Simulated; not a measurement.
All-electron atom: neutral uranium in [Rn] 5f3 6d1 7s2. Calculated with a radial shooting solver on a logarithmic mesh with Libxc functionals: Dirac Kohn-Sham, LDA (Slater exchange, Perdew-Wang correlation), spin-unpolarised, spherical densities, finite nucleus; open shells are shared between the two j in proportion to 2j + 1; Fermi nuclear charge, rms radius 5.8571 fm.

Radial electron density D(r) = 4 pi r^2 rho(r):

r (bohr)  D(r) (e/bohr)
0.002706          73.59
0.003176          85.60
0.003727          98.10
0.004373          110.5
0.005132          122.1
0.006023          131.8
0.007068          138.9
0.008294          142.4
0.009733          142.0
0.01142           138.2
0.0134            132.4
0.01573           127.0
0.01846           125.1
0.02166           129.3
0.02542           140.2
0.02983           155.7
0.03501           170.5
0.04108           177.9
0.04821           173.9
0.05657           160.6
0.06639           147.2
0.07791           144.3
0.09143           155.2
0.1073            169.6
0.1259            170.7
0.1478            150.6
0.1734            121.8
0.2035            106.5
0.2388            112.6
0.2802            123.7
0.3288            117.6
0.3859            91.50
0.4528            62.46
0.5314            45.58
0.6236            39.99
0.7318            36.09
0.8588            29.01
1.008             20.99
1.183             15.14
1.388             11.59
1.629             8.883
1.911             6.284
2.243             4.038
2.632             2.499
3.089             1.625
3.625             1.130
4.254            0.7743
4.992            0.4750
5.858            0.2448
6.874            0.1019
8.067           0.03325
9.467          0.008316
11.11          0.001567
13.04         0.0002203

D(r) has 4 maxima, at r = 0.00884, 0.0421, 0.117, 0.292 bohr, and minima at 0.0180, 0.0743, 0.208 bohr, inside which lie 2.06, 10.90, 30.14 electrons.

Cost: the calculation behind this took 0.17 s of wall time on one thread (processor not recorded).
